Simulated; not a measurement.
Results of a calculation; reference values are marked as such.
Ionisation ladder of aluminium, from Al I to Al XIII. Each ion is in the ground configuration listed by NIST, and IE = E(next ion) - E(this ion), with E = 0 for the bare nucleus. Code: a radial shooting solver on a logarithmic mesh with Libxc functionals. Model: scalar-relativistic Kohn-Sham, BLYP, spin-polarised, spherical densities, finite nucleus; open shells are filled with parallel spins first; Fermi nuclear charge, rms radius 3.061 fm.

| species | configuration | E (hartree) | IE, Delta-SCF (eV) | IE, NIST (eV) | kind | error (eV) |
|---|---|---|---|---|---|---|
| Al I | [Ne] 3s2 3p1 | -242.84051 | 5.764 | 5.986 | exp. | -0.222 |
| Al II | [Ne] 3s2 | -242.62868 | 18.856 | 18.829 | exp. | +0.028 |
| Al III | [Ne] 3s1 | -241.93572 | 29.065 | 28.448 | exp. | +0.617 |
| Al IV | [Ne] | -240.86762 | 120.38 | 119.99 | exp. | +0.4 |
| Al V | [He] 2s2 2p5 | -236.44381 | 154.34 | 153.83 | semi-emp. | +0.5 |
| Al VI | [He] 2s2 2p4 | -230.77208 | 190.22 | 190.49 | semi-emp. | -0.3 |
| Al VII | [He] 2s2 2p3 | -223.78152 | 242.66 | 241.8 | semi-emp. | +0.9 |
| Al VIII | [He] 2s2 2p2 | -214.86385 | 286.04 | 284.6 | semi-emp. | +1.4 |
| Al IX | [He] 2s2 2p1 | -204.35211 | 330.68 | 330.21 | semi-emp. | +0.5 |
| Al X | [He] 2s2 | -192.20002 | 396.33 | 398.7 | semi-emp. | -2.3 |
| Al XI | [He] 2s1 | -177.63518 | 443.59 | 442.01 | theory | +1.6 |
| Al XII | [He] | -161.33356 | 2086.5 | 2086.0 | theory | +0.5 |
| Al XIII | 1s1 | -84.65689 | 2303.6 | 2304.1 | theory | -0.5 |

Reference values: NIST Atomic Spectra Database (exp. = measured, semi-emp. = semi-empirical, theory = theoretical value adopted there). The ionisation energy per charge of the ion left behind rises most, in proportion, at Al XII ([He]), from 40.326 to 173.87 eV. Against the entries that are not theoretical the mean signed error is 0.0 % and the largest -3.7 %. Open shells are spherical and high-spin; term and fine-structure splittings are not resolved.

Cost: 13 timed runs behind this needed 0.03 to 2.9 s of wall time each (median 0.09 s), on one thread (processor not recorded).
